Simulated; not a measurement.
Worked example: the barrier

An elementary step of CH4BCl2F, closed shell (BCl₂F ([F][B]([Cl])[Cl]) + CH₄ → CH₃BCl₂ ([CH3][B]([Cl])[Cl]) + HF; bonds formed: B1–C6, F2–H5; bonds broken: B1–F2, H5–C6). “Start” is the structure reached by relaxing down from the saddle towards the reactants; PBE0-D4/def2-TZVP structures. The saddle:

B1  (0.059, 0.648, -0.523)
F2  (1.414, -0.020, -1.052)
Cl3  (-1.125, 0.652, -1.850)
Cl4  (0.466, 2.198, 0.251)
H5  (0.845, -0.565, -0.211)
C6  (-0.270, -0.589, 0.630)
H7  (-1.162, -0.073, 0.990)
H8  (0.379, -0.692, 1.505)
H9  (-0.607, -1.560, 0.260)
(Å)

Computed with an electronic-structure code (basis: def2-TZVPP and def2-QZVPP); correlated methods freeze the cores.

Energies in eV:

| quantity | saddle | start |
| --- | --- | --- |
| Hartree–Fock, triple zeta (X = 3) | -29481.67799 | -29485.23257 |
| Hartree–Fock, quadruple zeta (X = 4) | -29482.55917 | -29486.12798 |
| MP2 correlation, X = 3 | -26.02925 | -24.97947 |
| MP2 correlation, X = 4 | -28.27628 | -27.19556 |
| CCSD(T) correlation, X = 3 | -28.26632 | -27.34822 |

Question: Work out the barrier at the basis limit: extrapolate Hartree–Fock as E(X) = E∞ + A exp(−7.88 √X) and the MP2 correlation as E(X) = E∞ + B X^−2.97 (the exponents that Neese and Valeev fitted for def2-TZVPP and QZVPP), then add CCSD(T) − MP2 in triple zeta.

Answer: Each step is linear, so take the differences first (saddle − start): Hartree–Fock 3.55458 (X = 3) and 3.56881 (X = 4); MP2 correlation -1.04978 and -1.08072; CCSD(T) correlation -0.91810.
Two points give E∞ = E(4) + w [E(4) − E(3)], with w = 1/(exp(7.88 (2 − √3)) − 1) = 0.1377 for Hartree–Fock and w = 1/((4/3)^2.97 − 1) = 0.7407 for the correlation.
Hartree–Fock: 3.56881 + 0.1377 × 0.01423 = 3.5708 eV.
MP2 correlation: -1.08072 + 0.7407 × (-0.03094) = -1.1036 eV.
CCSD(T) − MP2: -0.91810 − (-1.04978) = 0.1317 eV.
Sum: 3.5708 + (-1.1036) + 0.1317 = 2.5989 eV, or 59.93 kcal/mol. Plain CCSD(T) in triple zeta gives 2.6365 eV, so the larger basis shifts the result by -0.0376 eV.

T1 diagnostic: at most 0.011.

Labels in which every atom is bracketed show which atoms are joined, not bond orders.

For scale, one of the runs: CCSD(T)/def2-TZVPP, 233 basis functions (an equivalent command: `dft run in.yaml --threads 4`). Time: 28 s of wall clock on 4 CPU threads; the host was shared. Peak host memory: 4.4 GiB.
